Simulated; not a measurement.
Reactions of `CC=[C](F)[ZnH]`.

Gas-phase electronic energies from the program, PBE0-D4/def2-TZVP geometries. CCSD(T)/CBS adds triple-zeta CCSD(T) − MP2 to the extrapolated MP2 energy (def2 sets, frozen cores). This one scheme is used for every species, atoms too. Double bonds are as drawn, so ΔE can hold a change between cis and trans. Functionals use def2-TZVPP. Open shells (•) are unrestricted, without spin–orbit coupling. Spin–orbit coupling would lower the free atoms: a little for C, F. For Ga, Se outer-core shells are correlated without core-valence functions, so the limit isn't a true one: a few kJ/mol of doubt a bond, and 10 to 20 or more in all where bonds break to atoms. Scalar relativity is left out up to krypton. Each species was taken in one conformer, which may not be the lowest.

| reaction | ωB97X-V (eV) | HF/CBS(def2) (eV) | r2SCAN-D4 (eV) | PBE-D4 (eV) |
| --- | --- | --- | --- | --- |
| `C/C=[C](/F)[ZnH]` + `CCCl` → `C[CH](Cl)[ZnH]` + `C/C=C\F` | 0.19 | 0.21 | 0.16 | 0.15 |
| `C/C=[C](/F)[ZnH]` + `O[SiH3]` → `[SiH3][O][ZnH]` + `C/C=C\F` | -0.92 | -1.17 | -0.91 | -0.80 |
| `C/C=[C](/F)[ZnH]` + NH₃ → `[NH2][ZnH]` + `C/C=C\F` | -0.32 | -0.41 | -0.32 | -0.27 |
| `C/C=[C](/F)[ZnH]` + `CO[CH2][GaH2]` → `CO[CH2][GaH][ZnH]` + `C/C=C\F` | -0.53 | -0.60 | -0.60 | -0.66 |
| `C/C=[C](/F)[ZnH]` + `NC([SiH3])[SeH]` → `N[CH]([SiH3])[ZnH]` + `C/C=C(\F)[SeH]` | 0.18 | 0.26 | 0.12 | 0.10 |
| `C/C=[C](/F)[ZnH]` + `CCl` → `Cl[CH2][ZnH]` + `C/C=C\F` | 0.10 | 0.07 | 0.09 | 0.09 |
| `C/C=[C](/F)[ZnH]` + CH₃SH → `C[S][ZnH]` + `C/C=C\F` | -0.99 | -1.16 | -1.02 | -0.98 |
| `C/C=[C](/F)[ZnH]` + NH₃ → `C/C=C(\N)F` + `[ZnH2]` | 0.20 | 0.13 | 0.20 | 0.21 |
| `C/C=[C](/F)[ZnH]` → 3 C• + F• + 5 H• + Zn (atom) | 37.43 | 27.12 | 37.62 | 38.37 |
| `C/C=[C](/F)[ZnH]` + H₂ → `C/C=C\F` + `[ZnH2]` | -0.34 | -0.62 | -0.28 | -0.26 |

(1) Give the CCSD(T)/CBS values in the same order. (Estimate.)

Largest T1 diagnostic: 0.017, for Zn (atom).

Answers

(1) The calculation gave: 0.15, -0.95, -0.33, -0.61, 0.19, 0.07, -1.03, 0.35, 37.17, -0.28 eV.

Wall-clock times of runs on species here (2 to 12 atoms): PBE0-D4/def2-TZVPP single point (20 runs), 0.05 to 4 s each on 2 to 4 threads, plus one NVIDIA H100 GPU for one of the runs; PBE0-D4/def2-TZVP vibrational analysis (14 runs), 0.15 s to 2.7 min each on 2 to 4 threads. They ran on various AMD EPYC, Arm Neoverse and Intel Xeon processors (where recorded). Some hosts and some GPUs were shared with other jobs. The program was a development build.
